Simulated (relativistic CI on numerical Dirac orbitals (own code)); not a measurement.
Sensitivity of the levels of Ds LXXXIII to α and to the nuclear radius

These numbers are calculated, not measured: Dirac-Coulomb-Breit CI, orbitals from a KLI potential per configuration, derivatives by finite differences, unscaled Slater integrals, QED left out (own radial code, finite nucleus).

Configuration list (outside the closed core [Ne] 3s2): 3p⁶3d¹⁰, 3p⁶3d⁹4s, 3p⁶3d⁹4p, 3p⁶3d⁹4d, 3p⁵3d¹⁰4s, 3p⁶3d⁹4f, 3p⁶3d⁸4s², 3p⁵3d¹⁰4p. Levels of other configurations are missing.

With x = (α/α₀)² − 1 an excitation energy changes as ω = ω₀ + qx; K = 2q/ω₀ is the relative enhancement. Terms are leading LS components, so labels can repeat. The field-shift factor is F = δν/δ⟨r²⟩ for the transition from the lowest level.

Lowest level 3p⁶3d¹⁰ ¹S0.

| Level | ω₀ (cm⁻¹) | q (cm⁻¹) | K | F (GHz/fm²) |
| --- | --- | --- | --- | --- |
| 3p⁶3d⁹4s ³D3 | 30856579 | -1.514e+07 | -0.981 | 101000 |
| 3p⁶3d⁹4s ¹D2 | 30887937 | -1.512e+07 | -0.979 | 100000 |
| 3p⁶3d⁹4p ³P°2 | 32511218 | -1.475e+07 | -0.908 | 23800 |
| 3p⁶3d⁹4p ³F°3 | 32523119 | -1.476e+07 | -0.907 | 23700 |
| 3p⁶3d⁹4s ³D1 | 34376453 | -1.146e+07 | -0.667 | 101000 |
| 3p⁶3d⁹4s ³D2 | 34392184 | -1.146e+07 | -0.666 | 101000 |
| 3p⁶3d⁹4p ³F°2 | 36021874 | -1.11e+07 | -0.616 | 24600 |
| 3p⁶3d⁹4p ³D°1 | 36081873 | -1.106e+07 | -0.613 | 24600 |
| 3p⁵3d¹⁰4s ³P°2 | 39620179 | -5.903e+06 | -0.298 | 42500 |
| 3p⁶3d⁹4p ¹P°1 | 39631117 | -5.621e+06 | -0.284 | 39300 |
| 3p⁶3d⁹4p ³F°4 | 39702464 | -2.551e+06 | -0.129 | 3220 |
| 3p⁶3d⁹4p ³D°3 | 39775799 | -2.541e+06 | -0.128 | 3220 |
| 3p⁵3d¹⁰4s ³P°2 | 39907619 | -7.519e+06 | -0.377 | 62900 |
| 3p⁵3d¹⁰4s ¹P°1 | 39968606 | -7.764e+06 | -0.388 | 65900 |
| 3p⁵3d¹⁰4p ³P1 | 41348853 | -9.23e+06 | -0.446 | 22000 |
| 3p⁵3d¹⁰4p ³D2 | 41425779 | -9.929e+06 | -0.479 | 23900 |
| 3p⁶3d⁹4d ³G4 | 41908687 | -2.314e+06 | -0.11 | 3380 |
| 3p⁶3d⁹4d ³P1 | 41968228 | -3.559e+06 | -0.17 | 6790 |
| 3p⁶3d⁹4d ³F3 | 41968718 | -2.301e+06 | -0.11 | 3390 |
| 3p⁶3d⁹4d ³D2 | 41981201 | -2.861e+06 | -0.136 | 4890 |
| 3p⁶3d⁹4p ³P°0 | 43185612 | 1.139e+06 | 0.0528 | 4100 |
| 3p⁶3d⁹4d ¹P1 | 43186603 | -877700 | -0.0406 | 3670 |
| 3p⁶3d⁹4d ³G5 | 43207708 | -881600 | -0.0408 | 3660 |

At this charge energies of transitions that change n are usually good to better than 1 %, and those within a shell (Δn = 0) to a few per cent.
